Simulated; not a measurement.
Reactions of CCl2FGeN, SMILES `N#[C][Ge]([F])([Cl])[Cl]`.

Isolated molecules relaxed with PBE0-D4/def2-TZVP; ΔE leaves out vibrations. CCSD(T)/CBS is the MP2 limit (def2-TZVPP, def2-QZVPP) plus CCSD(T) − MP2 in def2-TZVPP, frozen cores. This one scheme is used for every species, atoms too. Functionals use def2-TZVPP. B3LYP here is the variant with VWN-RPA as its local correlation; programs differ in this. Open shells (•) are unrestricted, without spin–orbit coupling. Spin–orbit coupling would lower the free atoms: a little for C, Cl, F; clearly for Ge. Elements past krypton have def2 core potentials. For Ge, I, In, Sn outer-core shells are correlated without core-valence functions, so the limit isn't a true one: a few kJ/mol of doubt a bond, and 10 to 20 or more in all where bonds break to atoms. Scalar relativity is left out up to krypton. One conformer a species, not always the lowest.

```csv
reaction,revPBE-D4 (eV),B3LYP-D4 (eV),HF/CBS(def2) (eV)
`N#[C][Ge]([F])([Cl])[Cl]` + H–F → `N#[C][Ge]([F])([F])[Cl]` + HCl,0.16,0.10,-0.03
`N#[C][Ge]([F])([Cl])[Cl]` + HCl → `N#[C][Ge]([Cl])([Cl])[Cl]` + H–F,-0.15,-0.10,0.03
`N#[C][Ge]([F])([Cl])[Cl]` + `CC(C)(C)[NH][Sn]([Cl])([Cl])[Cl]` → `CC(C)(C)[NH][Ge]([F])([Cl])[Cl]` + `N#[C][Sn]([Cl])([Cl])[Cl]`,-0.13,-0.17,-0.31
`N#[C][Ge]([F])([Cl])[Cl]` → C• + 2 Cl• + F• + Ge• + N•,24.18,23.71,15.67
`N#[C][Ge]([F])([Cl])[Cl]` + HI → `[F][Ge]([Cl])([Cl])[I]` + `C#N`,-0.84,-0.85,-0.76
`N#[C][Ge]([F])([Cl])[Cl]` + `N=C=O` → `O=C=[N][Ge]([F])([Cl])[Cl]` + `C#N`,-0.39,-0.45,-0.60
`N#[C][Ge]([F])([Cl])[Cl]` → Cl• + `N#[C][Ge]([F])[Cl]`•,3.97,3.96,3.09
`N#[C][Ge]([F])([Cl])[Cl]` + `[CH3][In]([Cl])[I]` → `[F][Ge]([Cl])([Cl])[I]` + `[CH3][In]([Cl])[C]#N`,0.30,0.33,0.44
```

(1) Give the CCSD(T)/CBS values in the same order. (Estimate.)

Largest T1 diagnostic: 0.018, for `N=C=O`.

Answers

(1) The program gave: 0.13, -0.14, -0.17, 24.08, -0.83, -0.48, 4.31, 0.37 eV.

Wall-clock times of runs on species here (2 to 19 atoms): revPBE-D4/def2-TZVPP single point (16 runs), 0.15 to 4 s each on 2 to 6 threads, plus one NVIDIA H100 GPU for 2 of the runs; PBE0-D4/def2-TZVP vibrational analysis (13 runs), 1.2 s to 2.7 min each on 2 to 4 threads, plus one NVIDIA H100 GPU for 2 of the runs. They ran on various AMD EPYC, Arm Neoverse and Intel Xeon processors (where recorded). Some hosts and some GPUs were shared with other jobs. The program was a development build.
